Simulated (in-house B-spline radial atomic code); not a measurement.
## Ionising Rn41+ with different functionals

Computed with a radial B-spline atomic code at the basis-set limit: four-component Dirac-Coulomb Hamiltonian, Fermi nucleus of rms radius 5.6915 fm, spin-restricted, spherical fractional occupations for the functionals. The ionisation energy is the difference of two self-consistent energies, [Kr] 4d9 → [Kr] 4d8, without Breit or QED terms; ε is the level of the shell that loses the electron (mean over j). The electron is taken from both j subshells in proportion to 2j + 1, so the result is a j average, not the step between ground levels.

```json
{"method": "LDA exchange-only", "rung": "LDA", "ΔSCF (eV)": "2111.0", "-ε(4d) (eV)": "2078.5"}
{"method": "LDA PW92", "rung": "LDA", "ΔSCF (eV)": "2114.0", "-ε(4d) (eV)": "2081.5"}
{"method": "PBEsol", "rung": "GGA", "ΔSCF (eV)": "2114.0", "-ε(4d) (eV)": "2081.6"}
{"method": "RPBE", "rung": "GGA", "ΔSCF (eV)": "2114.4", "-ε(4d) (eV)": "2082.0"}
```

(1) How do they compare with the NIST value?

Results:

(1) NIST lists 2094 eV ± 4 (tabulated theory, ground level to ground level). Errors run from +17.0 to +20.4 eV. The correlated functionals all miss on the same side by more than they spread, so the cause is common to them (Breit-QED terms, spin polarisation, the choice among j levels, multiplet and fine-structure energies, or a listed next ion that isn't the cheapest removal here) and closeness doesn't rank the functionals.

Timing: 4 timed runs behind this needed 0.82 to 1.1 s of wall time each, on one thread (processor not recorded).
